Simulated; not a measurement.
Reactions of `[OH][SbH][SiH3]`.

Calculated with an electronic-structure code (gas phase, PBE0-D4/def2-TZVP geometries, no zero-point term in ΔE). CBS: MP2 limit from def2 TZ/QZ plus the TZ coupled-cluster correction, frozen cores. This one scheme is used for every species. Functionals use def2-TZVPP. B3LYP here is the variant with VWN-RPA as its local correlation; programs differ in this. Elements past krypton have def2 core potentials. For Sb outer-core shells are correlated without core-valence functions, which leaves a few kJ/mol of doubt a bond. Each species was taken in one conformer, which may not be the lowest.

```csv
reaction,MP2/CBS(def2) (kJ/mol),r2SCAN-D4 (kJ/mol),B3LYP-D4 (kJ/mol),PBE0-D4 (kJ/mol),CCSD(T)/CBS(def2) (kJ/mol)
`[OH][SbH][SiH3]` + HCl → `[SiH3][SbH][Cl]` + H₂O,-78,-71,-73,-78,-74
`[OH][SbH][SiH3]` → `[SiH3][O][SbH2]`,-68,-64,-69,-55,-67
`[OH][SbH][SiH3]` + H₂ → `[OH][SbH2]` + SiH₄,19,12,8,14,11
`[OH][SbH][SiH3]` + `C=N` → `C=[N][SbH][OH]` + SiH₄,12,16,14,26,17
`[OH][SbH][SiH3]` + `CC1(F)C=C1` → `[CH3][SbH][OH]` + `FC1([SiH3])C=C1`,20,29,27,35,24
```

Largest T1 diagnostic: 0.015, for `C=[N][SbH][OH]`.

Wall times of runs on species here (2 to 10 atoms): PBE0-D4/def2-TZVPP single point (13 runs), 0.05 to 4 s each; PBE0-D4/def2-TZVP vibrational analysis (12 runs), 0.15 s to 3.4 min each. They ran on 2 to 4 threads of various AMD EPYC and Arm Neoverse processors (where recorded). Some hosts were shared, and the program was a development build.
